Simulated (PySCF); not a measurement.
Partial charges of Hf(C5H4vinyl)Cl3

Hf(C5H4vinyl)Cl3, C7H7Cl3Hf (singlet state).
Structure used (PBE0-D3(BJ)/def2-SVP), in Å, numbered top down from 1:
```xyz
18
C7H7Cl3Hf angstrom
Hf     0.0060    0.6044   -1.5554
C      0.2237   -0.2370    0.7668
C      0.7103   -1.6118    0.8763
C     -0.0407   -2.7141    0.7650
C      1.0548    0.9176    0.6736
C      0.2339    2.0488    0.4650
C     -1.1135    1.6084    0.4353
C     -1.1231    0.2074    0.6198
H      1.7886   -1.7114    1.0343
H      0.4068   -3.7065    0.8482
H     -1.1156   -2.6698    0.5705
H      2.1429    0.9136    0.7249
H      0.5743    3.0743    0.3278
H     -1.9871    2.2385    0.2699
H     -2.0085   -0.4250    0.6353
Cl     2.1428   -0.1205   -2.2428
Cl    -0.3891    2.5710   -2.7871
Cl    -1.5629   -0.9709   -2.3495
```

Density: PBE0/pcSseg-1 (def2-TZVP on Hf) (PySCF); schemes: Mulliken and ESP-fitted. Geometry: PBE0-D3(BJ)/def2-SVP; no solvent, vibrations or thermal averaging. Atoms past krypton carry effective core potentials; spin–orbit coupling is left out.

**Question.** Atoms with like bonding are taken together and averaged. Do the Mulliken and ESP-fitted schemes agree on where the charge is highest?

**Answer.** All schemes agree: Mulliken Hf1 (+0.898); ESP-fitted Hf1 (+0.611).

**Question.** Which atoms carry the lowest charge in the Mulliken and ESP-fitted schemes?

**Answer.** The schemes don't all agree: Mulliken Cl16/Cl17/Cl18 (-0.319); ESP-fitted C4 (-0.369).

**Question.** Tabulate the Mulliken and ESP-fitted charges.

**Answer.** In e; atoms taken as equivalent share a row and are averaged (×n: the atom named and its like, n in all):

```csv
atom,environment,Mulliken,ESP-fitted
Hf1,hafnium bonded to 5 C and 3 Cl,+0.898,+0.611
C2,carbon bonded to 3 C and Hf,-0.247,+0.157
C3,carbon bonded to 2 C and H,-0.104,-0.220
C4,carbon bonded to C and 2 H,-0.106,-0.369
C5/C8,"carbon bonded to 2 C, Hf and H",-0.075,-0.169
C6/C7,"carbon bonded to 2 C, Hf and H",-0.080,-0.172
H9,hydrogen on C3,+0.101,+0.174
H10,hydrogen on C4,+0.138,+0.194
H11,hydrogen on C4,+0.136,+0.179
H12/H15,hydrogen on C5,+0.106,+0.163
H13/H14,hydrogen on C6,+0.121,+0.176
Cl16/Cl17/Cl18,chlorine bonded to Hf,-0.319,-0.241
```

Mean size of the charges over all atoms: ESP-fitted 0.221 e, Mulliken 0.192 e. Each set sums to the total charge, 0, to within 0.001 e. The ESP scheme fits charges at the nuclei, held to the total charge, to the electrostatic potential on points at 1.4 to 2.0 times the van der Waals radii. The Mulliken scheme gives each basis function's population to the atom it is centred on and halves the overlap population of two atoms between them.

Some averages cover members that differ in this geometry: C6/C7, ESP-fitted -0.255 to -0.090; C5/C8, ESP-fitted -0.234 to -0.103; H13/H14, ESP-fitted +0.160 to +0.193 e.

**Question.** Sum the charges by element, for elements with more than one atom.

**Answer.** 
| element | atoms | Mulliken | ESP-fitted |
| --- | --- | --- | --- |
| C | 7 | -0.769 | -1.115 |
| H | 7 | +0.827 | +1.226 |
| Cl | 3 | -0.957 | -0.722 |

**Question.** How many electrons does the ESP-fitted scheme count on C2?

**Answer.** Z − q = 6 − (+0.157) ≈ 5.844.

Timing: the PBE0/pcSseg-1 Hf:def2-TZVP NMR shielding run behind this (18 atoms in its input) took 2.7 min of wall time on one thread of AMD EPYC, with a peak memory of 1.5 GiB. The host was shared with other jobs.
